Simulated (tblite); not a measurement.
C6H10P2.
Structure used (GFN2-xTB), in Å, numbered top down from 1:
```
atom  x, y, z in Å
C1     3.877   -0.403   -0.105
C2     2.734   -0.408   -0.462
C3     1.346   -0.397   -0.848
P4     0.245   -0.146    0.654
P5     0.737    1.941    1.006
C6    -1.318    0.139   -0.276
C7    -2.194   -1.046   -0.567
C8    -2.618   -0.043    0.453
H9     4.886   -0.408    0.183
H10    1.075   -1.358   -1.296
H11    1.162    0.403   -1.573
H12    0.012    1.982    2.195
H13    1.920    1.623    1.667
H14   -1.275    0.925   -1.025
H15   -2.714   -1.074   -1.513
H16   -1.871   -2.016   -0.217
H17   -3.431    0.628    0.219
H18   -2.581   -0.333    1.493
```

Calculated harmonic vibrations of the isolated species, GFN2-xTB (tblite), most abundant isotopes, no scaling. This tight-binding method is rough: wavenumbers can miss measured ones by several per cent, in bad cases by 10 to 20. Modes of hydrogen on phosphorus can be 10 to 20 % off. One conformer, not necessarily the lowest.

Harmonic wavenumbers (cm⁻¹): 37.3, 44.5, 90.2, 114.0, 133.7, 184.6, 195.3, 277.9, 291.4, 308.2, 385.7, 501.4, 624.3, 637.4, 652.1, 724.3, 729.5, 751.2, 804.9, 828.7, 832.9, 961.5, 989.3, 1006.0, 1028.8, 1067.8, 1069.8, 1084.2, 1094.3, 1118.0, 1151.1, 1175.4, 1213.5, 1326.5, 1394.5, 1435.2, 1479.7, 2261.3, 2284.5, 2324.1, 2910.5, 2930.4, 2980.8, 3075.7, 3078.7, 3082.3, 3097.6, 3399.5.

A = 2314, B = 926.9, C = 713.3 MHz; mass 144.026 u (most abundant isotopes); point group C1, symmetry number 1.

**Question.** Zero-point energy?

**Answer.** ½Σν̃ = 29585 cm⁻¹ = 353.92 kJ/mol.

**Question.** Give the ideal-gas entropy at 400 K and 1 bar in the rigid-rotor, harmonic-oscillator model (classical rotation).

**Answer.** Translation 176.95, rotation 128.06, vibration 188.49: S = 493.5 J/(mol K).

**Question.** And Cp and H(400 K) − H(0)?

**Answer.** Cp = 208.59 J/(mol K), of which vibrations give 175.33 (their classical limit is 48 R = 399.1); H(400 K) − H(0) = 50.54 kJ/mol without the zero-point energy, 37.24 from vibrations.

**Question.** How do the functions run with temperature in this model?

**Answer.** 
```
 T (K)  S (J/(mol K))  Cp (J/(mol K))  H − H(0) (kJ/mol)  G − H(0) (kJ/mol)  ln q(vib)
   150          346.2           107.1              10.92             -41.01       4.12
   250          410.3           148.1              23.64             -78.94       7.17
298.15          438.2           168.7              31.27             -99.37       8.58
   600          589.8           266.4              98.46            -255.45      16.90
   900          708.9           320.1             187.11            -450.93      24.33
```

q(vib) and H(0) count from the zero-point level.

**Question.** What must be added to the electronic energy to get the Gibbs energy at 400 K and 1 bar?

**Answer.** ZPE + [H(400 K) − H(0)] − T·S = 353.92 + 50.54 − 197.40 = 207.06 kJ/mol.

**Question.** Blend soft modes into free rotors: weight 1/[1 + (100 cm⁻¹/ν̃)⁴] for the oscillator and the rest for a rotor with moment μB/(μ + B), μ = h/(8π²ν), B = 10⁻⁴⁴ kg m². What vibrational entropy results?

**Answer.** 169.73 J/(mol K) in place of 188.49, which changes −T·S at 400 K by +7.50 kJ/mol.

**Question.** Which modes carry the vibrational entropy at 400 K?

**Answer.** 37.3 cm⁻¹: 25.02; 44.5 cm⁻¹: 23.56; 90.2 cm⁻¹: 17.71; 114.0 cm⁻¹: 15.78; 133.7 cm⁻¹: 14.48; 184.6 cm⁻¹: 11.87 J/(mol K); the other 42 give 80.06 together.

Hindered rotation and anharmonicity are outside this model. Other conformers, if any are populated, would add a mixing term that is left out. The structure is chiral; the term R ln 2 for an equal mix with its mirror image is left out.
